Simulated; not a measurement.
Cl$_{4}$Ti, triplet, at a GFN2-xTB geometry (such geometries of metal compounds can be far from the true shape) (the triplet is an excited state: the ground state of TiCl$_{4}$ is a closed-shell singlet).

The input:
Input:
```yaml
crystal:
  periodic: [false, false, false]
  atoms:
    - {symbol: Ti, position_ang: [0.00025670, 0.01043179, 0.01991298]}
    - {symbol: Cl, position_ang: [1.75167063, -0.53833503, -1.18923378]}
    - {symbol: Cl, position_ang: [0.62939803, 0.50034952, 2.06805868]}
    - {symbol: Cl, position_ang: [-0.97459407, 1.75765139, -0.88960055]}
    - {symbol: Cl, position_ang: [-1.40385797, -1.67884312, 0.09210325]}
basis:
  gaussian:
    orbitals: STO-3G
hamiltonian:
  xc: {name: wB97X}
magnetization: {spin_polarized: true, initial_magnetization: 2}
```

**Question.** Give the total energy at the level WB97X/STO-3G run with an electronic-structure code.

**Answer.** -2661.6726 Eh

**Question.** Predict the number of basis functions from WB97X/STO-3G.

**Answer.** 54

**Question.** Roughly what does it cost on one core?

**Answer.** roughly 60 core-seconds.
